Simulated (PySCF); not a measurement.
C2H8AlFSi, SMILES [CH3][Al]([SiH2]F)[CH3]. Atoms are numbered in the order given.

```xyz
13

Si     1.4677     0.5992    -0.1572
F      2.3411    -0.7171     0.3110
Al    -0.9034    -0.0027    -0.0167
C     -2.2561     1.4033    -0.2006
C     -1.3617    -1.8866     0.2473
H      1.9279     0.9647    -1.5358
H      1.8800     1.7368     0.7258
H     -2.0857     2.0154    -1.1039
H     -3.2862     1.0135    -0.2459
H     -2.2052     2.1030     0.6538
H     -2.1972    -2.0207     0.9556
H     -0.5066    -2.4859     0.5994
H     -1.6932    -2.3274    -0.7115
```
Charge 0, spin multiplicity 1.

The structure is a stationary point at ωB97X-D3(BJ)/def2-SVP. The structure was generated by enumeration; whether it is a known compound was not checked. One conformer was computed; it need not be the lowest.

Computed with PBE/def2-TZVP (PySCF).

Atomic charges (e):

```csv
atom,meta-Löwdin,IAO,Mulliken
Si1,0.53,0.61,0.24
F2,-0.50,-0.53,-0.31
Al3,0.64,0.82,0.45
C4,-0.65,-0.81,-0.57
C5,-0.65,-0.81,-0.56
H6,-0.09,-0.12,-0.04
H7,-0.09,-0.12,-0.04
H8,0.13,0.16,0.14
H9,0.13,0.16,0.14
H10,0.13,0.16,0.14
H11,0.13,0.16,0.14
H12,0.13,0.16,0.15
H13,0.14,0.16,0.13
```
